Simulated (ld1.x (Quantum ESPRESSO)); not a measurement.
**californium (Cf), TM: configuration errors across variants**

ld1.x (Quantum ESPRESSO) 7.5 input, shortened:

```
&input
   title='Cf', zed=98., rel=1, dft='PW91', iswitch=3,
   config='[Rn] 5f9 6d0 7s0 7p0'
 /
 &inputp
   pseudotype=2, tm=.true., lloc=2,
   nlcc=.false.
 /
4
6S  1  0   2.00   0.00  2.05  2.05  0.0
6P  2  1   6.00   0.00  2.00  2.00  0.0
5F  4  3   9.00   0.00  1.25  1.25  0.0
6D  3  2   0.00   0.00  2.85  2.85  0.0
 &test
   configts(1)='5f9 6s2 6p6 6d0 7s0 7p0'
 /
```

All-electron excitation energies from the reference (eV): (1) 5f10 6s2 6p6 6d0 7s2 7p0 -44.581; (2) 5f10 6s2 6p6 6d0 7s1 7p0 -37.946; (3) 5f10 6s2 6p6 6d0 7s0 7p0 -25.568; (4) 5f8 6s2 6p6 6d0 7s0 7p0 40.901; (5) 5f11 6s2 6p6 6d0 7s0 7p0 -37.616; (6) 5f10 6s2 6p6 6d1 7s0 7p0 -34.998; (7) 5f10 6s1 6p6 6d0 7s2 7p0 17.363.

2 further variants failed, have other tests or another functional or relativity, and are left out.

Errors AE − PS in meV (a dash: test not solved or not reliable):

```tsv
change	(1)	(2)	(3)	(4)	(5)	(6)	(7)	bound ghosts
base	+1579	+1041	-82	+25	-209	-48	+3020	none
core correction a·sin(br)/r model core inside 1.52 bohr	+1572	+1036	-84	+22	-216	-52	+3009	none
wave 6s (bound): rc 2.05 bohr becomes 6s (bound): rc 1.94 bohr	+1515	+1002	-84	+22	-216	-50	+2912	none
local potential the s channel	+2243	+1516	+20	+138	+124	+51	+3918	none
```

Question: Give the same row for: all radii scaled by about 1.07 (s 2.18, p 2.12, d 3.04, f 1.34 bohr).

Answer: +1729, +1141, -68, +45, -171, -36, +3260; bound ghosts: none.

Run times: 5 timed runs behind this took 4.4 to 7.5 s of wall time each (median 4.5 s), on one thread (processor not recorded).
